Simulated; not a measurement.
**Which is lower?**

The two ends of one reaction step of CH$_{6}$O$_{2}$Si, closed shell (PBE0-D4/def2-TZVP).

A:

Si1  (-0.468, -0.127, -0.539)
O2  (1.366, 0.589, -0.727)
O3  (-0.214, -1.253, -1.556)
H4  (1.512, -0.119, -1.396)
H5  (-1.187, 1.130, -0.917)
C6  (-0.582, -0.374, 1.294)
H7  (1.428, 1.442, -1.176)
H8  (-0.393, 0.558, 1.835)
H9  (0.126, -1.134, 1.629)
H10  (-1.589, -0.713, 1.553)
(Å)

B:

Si1  (-0.027, 0.155, -0.436)
O2  (1.399, 0.984, -0.431)
O3  (0.135, -1.260, -1.253)
H4  (0.503, -1.225, -2.136)
H5  (-1.036, 1.031, -1.102)
C6  (-0.520, -0.308, 1.282)
H7  (1.403, 1.845, -0.847)
H8  (-0.699, 0.582, 1.888)
H9  (0.273, -0.891, 1.757)
H10  (-1.430, -0.912, 1.276)
(Å)

Program: an electronic-structure code. Basis: def2-TZVPP. Cores are frozen in the correlated methods. B3LYP uses VWN-RPA correlation.

**Question.** Which structure is lower at CCSD(T), and by how much? (An estimate is asked for; the value comes from the calculation.)

**Answer.** The calculation gives: B, by 213.1 kJ/mol (electronic energy, against the other). By their contacts, A is CH₆O₂Si ([CH3][SiH]([O])[OH2]) and B is CH₆O₂Si ([CH3][SiH]([OH])[OH]).

All methods give the same order:

| method | E(B) − E(A) (kJ/mol) |
| --- | --- |
| SPW92 | -192.7 |
| PBE-D4 | -190.2 |
| BLYP-D4 | -191.3 |
| r2SCAN-D4 | -207.4 |
| B97M-V | -210.2 |
| PBE0-D4 | -209.3 |
| B3LYP-D4 | -207.4 |
| r2SCAN0-D4 | -219.5 |
| BHLYP-D4 | -227.2 |
| CAM-B3LYP-D4 | -214.4 |
| wB97X-V | -214.2 |
| wB97M-V | -209.5 |
| B2PLYP | -208.5 |
| PBE-QIDH | -217.5 |
| RPA on PBE | -208.5 |
| HF | -248.7 |
| MP2 | -209.5 |
| CCSD | -220.5 |
| CCSD(T) | -213.1 |

The T1 diagnostic stays at or below 0.015.

Labels in which every atom is bracketed show which atoms are joined, not bond orders.

For scale, one of the runs: CCSD(T)/def2-TZVPP, 219 basis functions, launched by `dft run in.yaml --threads 4 --pin off --events-out ev --progress --plain --max-ram 9574MiB`. The run took 47 s on 4 CPU threads of an Intel Xeon (shared host), with 3.4 GiB of host memory at its peak.
